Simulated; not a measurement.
Consider the ligand exchange at the Si–N bond: `C=N[SiH](O)Br` + NH₃ → `N[SiH](O)Br` + `C=N`.

Computed with an electronic-structure code on PBE0-D4/def2-TZVP structures; ΔE is electronic, products minus reactants. CCSD(T)/CBS adds triple-zeta CCSD(T) − MP2 to the extrapolated MP2 energy (def2 sets, frozen cores). This one scheme is used for every species. DFT in def2-TZVPP. For Br outer-core shells are correlated without core-valence functions, which leaves a few kJ/mol of doubt a bond. Scalar relativity is left out up to krypton. Each species was taken in one conformer, which may not be the lowest.

`C=N[SiH](O)Br`:

Z-matrix (Å, degrees):
```
Si
N 1 1.729
Br 1 2.217 2 105.5
O 1 1.626 2 109.7 3 120.4
H 1 1.478 2 115.0 3 -119.6
C 2 1.258 1 124.8 3 109.7
H 4 0.959 1 117.7 2 -51.0
H 6 1.096 2 120.2 1 179.2
H 6 1.101 2 124.3 1 -0.9
```

NH₃:

Cartesian coordinates in Å:
```
N -0.219 -0.165 0.064
H 0.510 -0.677 -0.417
H -0.491 0.602 -0.539
H 0.199 0.241 0.892
```

`N[SiH](O)Br`:

Z-matrix (Å, degrees):
```
Si
O 1 1.631
Br 1 2.227 2 112.6
N 1 1.699 2 111.4 3 117.0
H 1 1.475 2 103.7 3 -115.7
H 2 0.960 1 116.8 3 -66.7
H 4 1.006 1 121.0 2 -145.9
H 4 1.007 1 121.4 2 61.0
```

`C=N`:

Z-matrix (Å, degrees):
```
C
N 1 1.261
H 1 1.096 2 124.9
H 1 1.092 2 118.8 3 -180.0
H 2 1.021 1 111.0 3 -0.0
```

```csv
level,ΔE (kcal/mol)
ωB97M-V,-4.6
r2SCAN,-4.1
PBE0,-4.5
HF/def2-TZVPP,-4.9
MP2/def2-TZVPP,-3.8
CCSD(T)/def2-TZVPP,-4.4
MP2/CBS(def2),-3.6
CCSD/CBS(def2),-4.6
```

Task: What does CCSD(T)/CBS give? (Estimate.)

Result: The calculation gave: -4.3 kcal/mol. The listed levels differ from it by -0.3, 0.2, -0.2, -0.6, 0.5, -0.1, 0.7, -0.3 kcal/mol.

Largest T1 diagnostic among the species: 0.012.

CCSD(T)/CBS has its own doubt, a few kJ/mol and more with outer-core shells, so smaller differences from it don't rank the levels.

Wall times of runs on species here (4 to 9 atoms): PBE0-D4/def2-TZVPP single point (4 runs), 0.46 to 3.4 s each; B97M-V/def2-TZVPP single point (3 runs), 1.2 to 3.2 s each; wB97M-V/def2-TZVPP single point (4 runs), 1.9 to 13 s each; PBE0-D4/def2-TZVP vibrational analysis (3 runs), 7.5 to 53 s each; PBE0-D4/def2-TZVP relaxation (4 runs), 2.4 to 66 s each; CCSD(T)/def2-TZVPP single point (4 runs), 1.6 s to 3.3 min each. They ran on 2 to 4 threads of various AMD EPYC, Arm Neoverse and Intel Xeon processors (where recorded). Some hosts were shared with other jobs. The program was a development build.
